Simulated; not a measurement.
Mo II, 41 electrons, occupied as [Kr] 4d4.75 5s0.25 (fractional occupations, a model configuration). All-electron calculation, Dirac Kohn-Sham, revPBE, spin-unpolarised, spherical densities, finite nucleus; open shells fill j = l - 1/2 first; Fermi nuclear charge, rms radius 4.4091 fm. Program: a radial shooting solver on a logarithmic mesh with Libxc functionals.

Normalised radial functions P(r) = r R(r) (large component), r in bohr:

```
   r/bohr * 3d5/2, o 4d5/2 (the largest magnitude, 1.56, reaches the edge; | marks zero, & curves that meet)
 0.002154                             &
 0.002507                             &
 0.002919                             &
 0.003371                             &
 0.003924                             &
 0.004532                             &
 0.005276                             &
 0.006093                             &
 0.007094                             &
 0.008258                             &
 0.009537                             &
   0.0111                             &
  0.01282                             &
  0.01493                             &
  0.01738                             &
  0.02007                             &
  0.02336                             &
  0.02698                             &
  0.03141                             o*
  0.03657                             o*
  0.04223                             o*
  0.04916                             o *
  0.05678                             |o *
   0.0661                             |o  *
  0.07634                             |o   *
  0.08887                             | o    *
   0.1035                             | o      *
   0.1195                             |  o       *
   0.1391                             |   o         *
   0.1606                             |   o            *
    0.187                             |    o              *
   0.2177                             |     o                *
   0.2514                             |     o                  *
   0.2927                             |     o                    *
    0.338                             |    o                     *
   0.3935                             |   o                     *
   0.4545                             | o                     *
   0.5291                             o                   *
    0.616                          o  |               *
   0.7114                       o     |           *
   0.8281                     o       |       *
   0.9564                  o          |    *
    1.113                 o           |  *
    1.296                o            | *
    1.497                o            |*
    1.743                 o           *
    2.013                  o          *
    2.343                    o        *
    2.728                     o       *
     3.15                       o     *
    3.667                         o   *
    4.235                          o  *
     4.93                           o *
    5.694                            o*
    6.629                            o*
    7.717                             &
    8.912                             &
    10.38                             &
    11.98                             &
    13.95                             &
```

3d5/2: eigenvalue -226.73 eV, 0 radial nodes, <r> = 0.417 bohr, 90 % of the charge inside 0.666 bohr. 4d5/2: eigenvalue -10.731 eV, 1 radial node at r = 0.529 bohr, <r> = 1.88 bohr, 90 % of the charge inside 3.04 bohr.

The calculation behind this took 0.19 s of wall time on one thread of Arm Neoverse N1. The host was shared with other jobs, which can slow a run.
